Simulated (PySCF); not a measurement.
**Does the structure fit the spectrum?**

A compound C4H9ClO2Si2 gives the data below (simulated from a calculation) and was assigned the structure `[SiH3]OCOC1=C([SiH2]Cl)C1`.

¹³C{¹H} NMR (computed): δ 145.7 (CH2), 140.3 (CH), 64.6 (CH2), 18.5 (CH2).

¹H NMR (500 MHz, computed): δ 6.43 (m, 1H), 6.26 (m, 1H), 6.15 (m, 1H), 5.41 (m, 1H), 5.29 (m, 1H), 4.69 (m, 1H), 4.57 (m, 1H), 1.56 (m, 1H), 0.49 (m, 1H).

In vacuum, non-relativistic, one computed conformer. Geometry from GFN2-xTB; GIAO PBE0/pcSseg-1 shieldings; PySCF.

Chemical shifts δ = σref − σ; ¹H, ¹³C vs TMS, all at this level.

(1) Compare with the shifts computed for the proposed structure, pairing carbons in order of shift.

(2) Which isomer fits?

## Answers

(1) Mapped SMILES: `[SiH3:1][O:2][CH2:3][O:4][C:5]1=[C:6]([SiH2:7][Cl:8])[CH2:9]1` (H(Xn): hydrogen on atom n).

```json
{"atom": "C5", "computed for proposal": "167.1", "given list": "145.7", "difference": "+21.4"}
{"atom": "C3", "computed for proposal": "93.4", "given list": "140.3", "difference": "-46.9"}
{"atom": "C6", "computed for proposal": "77.4", "given list": "64.6", "difference": "+12.8"}
{"atom": "C9", "computed for proposal": "17.5", "given list": "18.5", "difference": "-1.0"}
```

The rms difference is 26.6 ppm and the largest -46.9 ppm at C3 (sp3 carbon bearing two oxygens). The carbon types in order of shift don't match either: C, CH2, C, CH2 for the proposal against CH2, CH, CH2, CH2 in the data. The proposal doesn't fit.

(2) SMILES C=C[Si@]1(Cl)OCC[SiH2]O1.

1. Carbon types of the structure: 1 × CH, 3 × CH2, leaving 2 H on heteroatoms.
2. δC 145.7: terminal =CH2 carbon; an sp2 carbon of a C=C bond.
3. δC 140.3: alkene CH; as expected for a trigonal carbon in a double bond.
4. δC 64.6: sp3 CH2 bonded to O; the inductive effect lowers its shielding.
5. δH 6.15: hydrogen on an alkene CH; olefinic region.

Other isomers checked: O=C(O)/C=C/[C@H](Cl)[SiH2][SiH3] (rms 37.0 ppm); O=C(O)/C=C\[C@H](Cl)[SiH2][SiH3] (rms 38.9 ppm).

The shifts were computed for this structure.

Shifts are as computed. Against solution values, carbons near 30 ppm lie about +3 ppm off and those near 130 ppm about +5 ppm. Of 1211 compounds with measured shifts, 218 miss one by over three times the rms of a fit or turn the order of signals round; such compounds aren't used in these exercises. Multiplicities follow the n + 1 count of equivalent neighbours, as no J values were calculated; m marks all less simple cases, F and P coupling included.

Time and hardware: 4 timed runs behind this (PBE0/pcSseg-1 NMR shielding; inputs of 18 atoms) took 53 to 98 s of wall time each, on one thread of Arm Neoverse N1 or Arm Neoverse V1. The hosts were shared with other jobs, which can slow a run.
